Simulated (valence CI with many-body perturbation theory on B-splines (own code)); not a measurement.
The numbers below are computed, except where a source is named.
Energy levels of Pa⁸⁶⁺

Level of theory: configuration interaction combined with many-body perturbation theory (CI+MBPT): three valence electrons over a frozen Dirac-Fock core [He], a basis of 11 s, 11 p, 10 d, 8 f, 5 g, 2 h functions for each j, with the one-electron correlation potential Σ1, the two-electron term Σ2, the three-electron term Σ3, Breit, model QED; selected CI, second order for the rest, scaled by the run's own slope (own B-spline code, finite nucleus).

The last digits are not significant, and no measured levels were compared; by estimate large intervals hold to a few tenths of a per cent, small ones and those within an open d or f shell to about a per cent.

Levels 91 to 135 of 203, with energies above the lowest level, (2s^2 2p1/2) J=1/2. "Leading %" is the weight of the configuration and term that name the level; weights of strongly mixed levels are sums over their largest components and can fall short, so below about 35 % the name and the second component can differ from the true leading terms, or belong to a minority configuration. In the jj column 3d3/2^4 stands for four electrons in 3d with j = 3/2.

```csv
No.,Configuration,Term,J,E (Ry),Leading %,Second component,Leading jj
91,2s2p3d,²D°,5/2,1725.0,61,22 % 2s2p3d ²F°,2s 2p3/2 3d5/2 (97 %)
92,2p²3d,²D,5/2,1725.1,38,30 % 2p²3d ²F,2p1/2 2p3/2 3d3/2 (100 %)
93,2s2p3d,²P°,3/2,1725.2,69,9 % 2s2p3d ⁴D°,2s 2p3/2 3d5/2 (100 %)
94,2p²3d,²D,3/2,1725.6,47,19 % 2p²3d ²P,2p1/2 2p3/2 3d3/2 (100 %)
95,2p²3d,²P,1/2,1726.7,40,30 % 2p²3d ⁴P,2p1/2 2p3/2 3d3/2 (100 %)
96,2s²4s,²S,1/2,1732.0,98,,2s^2 4s (98 %)
97,2s²4p,²P°,1/2,1735.7,98,,2s^2 4p1/2 (98 %)
98,2p²3d,⁴D,7/2,1742.7,47,38 % 2p²3d ⁴F,2p1/2 2p3/2 3d5/2 (100 %)
99,2p²3d,²G,9/2,1743.9,66,34 % 2p²3d ⁴F,2p1/2 2p3/2 3d5/2 (100 %)
100,2p²3d,²P,3/2,1744.4,44,23 % 2p²3d ⁴P,2p1/2 2p3/2 3d5/2 (100 %)
101,2p²3d,²F,5/2,1744.5,44,18 % 2p²3d ⁴D,2p1/2 2p3/2 3d5/2 (100 %)
102,2p²3d,²D,5/2,1745.9,51,34 % 2p²3d ⁴P,2p1/2 2p3/2 3d5/2 (100 %)
103,2p²3d,²F,7/2,1746.4,72,14 % 2p²3d ⁴F,2p1/2 2p3/2 3d5/2 (100 %)
104,2p²3d,²D,3/2,1747.4,58,28 % 2p²3d ²P,2p1/2 2p3/2 3d5/2 (100 %)
105,2p²3d,²P,1/2,1747.9,55,39 % 2p²3d ²S,2p1/2 2p3/2 3d5/2 (100 %)
106,2s2p4s,⁴P°,1/2,1751.1,78,21 % 2s2p4s ²P°,2s 2p1/2 4s (100 %)
107,2s2p4s,⁴P°,3/2,1753.8,57,43 % 2s2p4s ²P°,2s 2p1/2 4s (100 %)
108,2s2p4p,⁴D,1/2,1754.3,66,21 % 2s2p4p ²P,2s 2p1/2 4p1/2 (100 %)
109,2s2p4s,²P°,1/2,1754.7,88,11 % 2s2p4s ⁴P°,2s 2p1/2 4s (100 %)
110,2s2p4p,⁴D,3/2,1757.0,38,35 % 2s2p4p ²D,2s 2p1/2 4p1/2 (100 %)
111,2s2p4p,⁴P,1/2,1758.3,41,30 % 2s2p4p ²S,2s 2p1/2 4p1/2 (100 %)
112,2s²4p,²P°,3/2,1770.6,98,,2s^2 4p3/2 (98 %)
113,2s²4d,²D,3/2,1772.7,98,,2s^2 4d3/2 (98 %)
114,2s²4d,²D,5/2,1781.5,98,,2s^2 4d5/2 (98 %)
115,2s²4f,²F°,5/2,1782.6,98,,2s^2 4f5/2 (98 %)
116,2p²4s,⁴P,1/2,1784.0,44,31 % 2p²4s ²S,2p1/2^2 4s (97 %)
117,2s²4f,²F°,7/2,1786.7,98,,2s^2 4f7/2 (98 %)
118,2p²4p,²P°,1/2,1787.0,47,37 % 2p²4p ⁴D°,2p1/2^2 4p1/2 (98 %)
119,2s2p4p,⁴P,3/2,1789.6,30,27 % 2s2p4p ⁴D,2s 2p1/2 4p3/2 (100 %)
120,2s2p4d,⁴F°,3/2,1791.4,57,16 % 2s2p4d ²D°,2s 2p1/2 4d3/2 (100 %)
121,2s2p4p,²D,5/2,1792.5,43,40 % 2s2p4p ⁴D,2s 2p1/2 4p3/2 (100 %)
122,2s2p4p,²D,3/2,1792.6,39,26 % 2s2p4p ²P,2s 2p1/2 4p3/2 (100 %)
123,2s2p4p,²P,1/2,1792.8,44,20 % 2s2p4p ²S,2s 2p1/2 4p3/2 (98 %)
124,2s2p4d,²F°,5/2,1794.1,38,37 % 2s2p4d ⁴F°,2s 2p1/2 4d3/2 (100 %)
125,2s2p4d,²D°,3/2,1794.6,28,22 % 2s2p4d ²P°,2s 2p1/2 4d3/2 (100 %)
126,2s2p4d,⁴D°,1/2,1794.9,51,42 % 2s2p4d ²P°,2s 2p1/2 4d3/2 (99 %)
127,2s2p4d,⁴D°,5/2,1800.5,28,25 % 2s2p4d ⁴P°,2s 2p1/2 4d5/2 (100 %)
128,2s2p4f,⁴G,5/2,1801.3,44,19 % 2s2p4f ⁴F,2s 2p1/2 4f5/2 (100 %)
129,2s2p4d,²F°,7/2,1803.2,43,34 % 2s2p4d ⁴F°,2s 2p1/2 4d5/2 (100 %)
130,2s2p4d,²F°,5/2,1803.5,36,29 % 2s2p4d ²D°,2s 2p1/2 4d5/2 (100 %)
131,2s2p4d,²P°,3/2,1803.7,39,30 % 2s2p4d ²D°,2s 2p1/2 4d5/2 (100 %)
132,2s2p4f,²G,7/2,1804.2,40,33 % 2s2p4f ⁴G,2s 2p1/2 4f5/2 (100 %)
133,2s2p4f,⁴G,5/2,1804.3,30,30 % 2s2p4f ²F,2s 2p1/2 4f5/2 (100 %)
134,2s2p4f,⁴F,3/2,1804.3,46,43 % 2s2p4f ²D,2s 2p1/2 4f5/2 (100 %)
135,2s2p4f,⁴D,7/2,1805.4,25,25 % 2s2p4f ²G,2s 2p1/2 4f7/2 (100 %)
```

Time and hardware: the run behind this took 60 s (wall time) on one thread of AMD EPYC 7R43 (Zen 3). The host was shared, so the time is rough.
